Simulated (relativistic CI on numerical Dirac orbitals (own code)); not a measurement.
Method of calculation: Dirac-Coulomb-Breit CI, KLI orbitals optimised for each configuration, a model potential for QED, unscaled Slater integrals (own radial code, finite nucleus).

The strongest absorption lines from the ground level of an ion, among the configurations computed and to levels below about 206 eV (vacuum wavelength in nm, gf): 6.0400 (0.26), 7.3504 (0.76), 7.6152 (0.76), 7.6975 (0.33), 7.7395 (0.37), 7.8244 (0.26), 7.9164 (0.34), 8.2027 (0.15).

(1) Which ion is it?
A. No XXX
B. No XXVIII
C. Es XXVII
D. No XXXII

Results:

(1) A. No XXX has 73 electrons and the ground level 5s²5p⁶5d⁵ ⁴P5/2; the strongest line goes to 5s²5p⁶5d⁴5f ⁴G°5/2. The pattern of lines fixes the number of electrons, and along that sequence the line energies rise steadily with the charge (about as its square where n changes within one kind of shell, about linearly where n is kept but much faster in heavy ions where fine structure, which grows about as Z⁴, sets the gap, and irregularly where shells cross), which fixes Z. Configurations outside the model, such as inner-shell arrays, can give stronger lines. At this charge energies of transitions that change n are usually good to better than 1 %, and those within a shell (Δn = 0) to a few per cent. Terms inside the open d or f shell come out 10 to 20 % too wide with unscaled integrals.

LS names give the leading component of a level, which can be under half, so a name can repeat, a term be missing and a line seem to break the LS rules.

Time and hardware: the calculation behind this needed 2.2 s on one thread of Arm Neoverse N1. The host was shared, so the time is rough.
